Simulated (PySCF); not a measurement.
## $^{19}$F chemical shifts

PySCF calculation with GIAO PBE0/pcSseg-1 shieldings and coordinates at the GFN2-xTB level; no relativistic terms, one computed conformer, equivalent nuclei averaged, no solvent model.

Shieldings were converted by a linear fit to measured shifts: $^{19}$F (scatter 6.0 ppm rms, 7.0 ppm with the 5 outliers that the fit left out vs CFCl3, solution or neat liquid, with a term for F on sp3 carbon). Occasional misses reach two or three times the rms, and more in compound classes unlike the fitted ones.

(1) Give the $^{19}$F shifts of `C=C(CO)C(F)(F)CF`, `FC(F)(F)[C@@H]1CCOC1`, `FCC(F)(F)F`.

(2) Match the shifts -66.8, -109.9, -140.3 ppm to `O=Cc1cc(F)c(S(=O)(=O)Cl)s1`, `O=C=PCC(F)(F)F`, `C#Cc1ncc(F)s1`.

Results:

(1) 
| compound | environment | δ (ppm) |
| --- | --- | --- |
| [CH2:1]=[C:2]([CH2:3][OH:4])[C:5]([F:6])([F:7])[CH2:8][F:9] | F6/7: fluorine of a CF2 group (×2) | -120.4 |
| [CH2:1]=[C:2]([CH2:3][OH:4])[C:5]([F:6])([F:7])[CH2:8][F:9] | F9: fluorine on an sp3 carbon | -228.4 |
| FC(F)(F)[C@@H]1CCOC1 | fluorine of a CF3 group (×3) | -71.6 |
| [F:1][CH2:2][C:3]([F:4])([F:5])[F:6] | F4/5/6: fluorine of a CF3 group (×3) | -77.7 |
| [F:1][CH2:2][C:3]([F:4])([F:5])[F:6] | F1: fluorine on an sp3 carbon | -237.0 |

(2) -66.8: O=C=PCC(F)(F)F (fluorine of a CF3 group); -109.9: O=Cc1cc(F)c(S(=O)(=O)Cl)s1 (aryl fluorine); -140.3: C#Cc1ncc(F)s1 (aryl fluorine).

Cost: 6 timed runs behind this (PBE0/pcSseg-1 NMR shielding; inputs of 8 to 16 atoms) needed 6.2 to 70 s of wall time each (median 21 s), on one thread of Arm Neoverse V2 (where recorded). Some hosts were shared with other jobs, which can slow a run.
